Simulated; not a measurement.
**From Si(CH3)3(NH2) to Si(NH2)Cl3: predicting a member**

Gas-phase molecules. On one Si centre that keeps NH2, n of the CH3 ligands are replaced by Cl. The HOMO–LUMO gap y in eV at wB97X-V/def2-TZVPP. Shapes: PBE0-D4/def2-TZVP. Flexible molecules stand in one conformer, not always the lowest. Programs: an electronic-structure code.

| molecule | n | y (eV) |
| --- | --- | --- |
| Si(CH3)3(NH2) | 0 | 12.01 |
| Si(CH3)2(NH2)Cl | 1 | ? |
| Si(CH3)(NH2)Cl2 | 2 | 13.03 |
| Si(NH2)Cl3 | 3 | 13.20 |

Task: Fit y = c + s·n to the known rows and predict Si(CH3)2(NH2)Cl.

Result: 
1. Means of the 3 rows: n = 1.66667, y = 12.747.
2. Σ(Δn)² = 4.6667, Σ(Δn·Δy) = 1.9267, so the slope is 1.9267/4.6667 = 0.41286.
3. Intercept: 12.747 − (0.41286) × 1.66667 = 12.059. The largest residual of the fit is 0.15.
4. Si(CH3)2(NH2)Cl: 12.059 + (0.41286) × 1 = 12.47 eV.

The run gave 12.72 eV, so the prediction is off by -0.25 eV, more than the largest residual. The step per swap changes from +0.71 to +0.17 eV along the series, so a line misses the bend. Other levels give for Si(CH3)2(NH2)Cl: B3LYP-D4/def2-TZVPP 7.83; PBE0-D4/def2-TZVPP 8.43 eV. Orbital gaps aren't excitation energies, and the LUMO depends on the basis. At 6 other levels on record the series doesn't rise at every step.

Wall time of the runs with 7 to 16 atoms in the input: PBE0-D4/def2-TZVPP single point (4 runs), 2.4 to 4.5 s each; B3LYP-D4/def2-TZVPP single point (4 runs), 3.8 to 7.5 s each; wB97X-V/def2-TZVPP single point (4 runs), 6 to 11 s each. They ran on 4 to 8 threads of Arm Neoverse V1 or Arm Neoverse V2. This isn't a like-for-like benchmark. The hosts were shared, and the program was a development build.
